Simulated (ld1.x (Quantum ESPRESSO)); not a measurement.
PBE PAW dataset for Bk (Z = 97), scalar-relativistic all-electron reference.

ld1.x (Quantum ESPRESSO) 7.5 input, shortened:

```
&input
   title='Bk', zed=97., rel=1, dft='PBE', iswitch=3,
   config='[Rn] 5f9 6d0 7s2 7p0'
 /
 &inputp
   pseudotype=3, lpaw=.true., tm=.true., lloc=-1, rcloc=2.75,
   nlcc=.false.,
   which_augfun='PSQ', rmatch_augfun=1.35
 /
8
7S  1  0   2.00   0.00  2.40  2.90  0.0
7S  1  0   0.00   3.00  2.40  2.90  0.0
7P  2  1   0.00   0.00  2.80  3.40  0.0
7P  2  1   0.00   3.60  2.80  3.40  0.0
6D  3  2   0.00   0.00  3.30  3.50  0.0
6D  3  2   0.00   0.70  3.30  3.50  0.0
5F  4  3   9.00   0.00  1.30  1.45  0.0
5F  4  3   0.00   1.90  1.30  1.45  0.0
 &test
   configts(1)='5f9 6d0 7s2 7p0'
 /
```

Q: Does this generation succeed?

A: No. ld1.x (Quantum ESPRESSO) 7.5 stopped with "run_pseudo: Errors in PS-KS equation": the pseudo-atom solver did not find the valence states with the expected number of nodes, which is the usual sign of a ghost state. Before that it printed "Warning: n=1, l=0 expected 0 nodes, found 1".

The run behind this lasted 1.1 s of wall time on one thread (processor not recorded).
